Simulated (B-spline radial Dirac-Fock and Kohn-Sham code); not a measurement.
Dipole and non-dipole photoemission parameters of Cf 4p3/2

System: neutral californium in the configuration [Rn] 5f10 7s2; threshold 1292.0 eV (tabulated edge). Model: Dirac-Hartree-Slater photoionisation with a Latter tail; cross sections with all multipoles, angular parameters from the dipole term and its interference with E2. Program: a B-spline atomic structure program.

For linearly polarised light dσ/dΩ = σ/(4π) [1 + β P₂(cos θ) + (δ + γ cos²θ) sin θ cos φ], with θ from the polarisation vector and φ the angle between the beam and the projection of the electron momentum on the plane normal to the polarisation.

```
hν (eV)  σ (kb)      β       γ       δ
   1680     102  0.526   0.252   0.123
   2650    54.1  1.208   0.377   0.016
 2984.4    44.9  1.307   0.309   0.006
   3440    35.7  1.404   0.215   0.000
   3800    30.2  1.461   0.149  -0.002
   4000    27.6  1.487   0.116  -0.002
   5840    13.7  1.635  -0.049   0.006
   6000    13.0  1.643  -0.053   0.007
 8047.8    7.22  1.713  -0.019   0.018
   8730       ?      ?       ?       ?
  12200    2.92  1.766   0.315   0.035
  15000    1.82  1.775   0.599   0.043
```

Q: Give the values at 8730 eV.

A: σ = 6.09 kb, β = 1.728, γ = 0.020, δ = 0.022.

Values without a named source are computed, but for edge energies of neutral atoms, which are taken from tables.
